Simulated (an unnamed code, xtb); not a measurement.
One start, two levels: ZnCl2 (intended: bonds Zn1–Cl2, Zn1–Cl3), all coordinates scaled by 1.25.

```xyz
3

Zn     0.0000     0.0000     0.0000
Cl    -1.1110     0.2857    -2.4138
Cl     1.1110    -0.2857     2.4138
```
Charge 0, spin multiplicity 3.

With GFN2-xTB in xtb the first stationary point (saddle of order 2, 55i, 55i cm⁻¹; D∞h, probably held by the symmetry of the start) lies 0.00 kcal/mol below the start; after following the imaginary mode down by a further 16.5 kcal/mol, the intended bonds are there; point group C2v.

**Question.** What does PBE0/def2-TZVP, unrestricted as run in the unnamed code give from the same start?

**Answer.** A different structure: the first stationary point (saddle of order 3, 212i, 72i, 69i cm⁻¹; D∞h, probably held by the symmetry of the start) lies 3.42 kcal/mol below the start; after following the imaginary mode down by a further 9.75 kcal/mol, it ends as separated ClZn + Cl (closest contact Zn1···Cl3 4.4 Å); point group C∞v.
Distances (Å): Zn1–Cl2 2.161; closest contact between the pieces: Zn1···Cl3 4.41. The multiplicity was held at 3; other spin states were not compared, and one may lie lower.
GFN2-xTB: This xTB method has no spin polarisation; the multiplicity only sets the occupations.
PBE0: Another start of this set ends 18.4 kcal/mol lower at this level (the intended structure, bonds Zn1–Cl2, Zn1–Cl3; C2v).
PBE0: <S²> = 2.01.
PBE0: At the end point: Which piece holds the spin is not read from the run.
PBE0: At the end point: Distances between the pieces and their soft modes are only loosely converged. Bonds are judged by distance (1.2 times the sum of covalent radii, 1.32 for bridging hydrogen, 1.5 where pieces are held stiffly; atoms across a flat four-ring of two O, N, S or halogen bridges, and doubly bridged s-block atoms, are not joined).
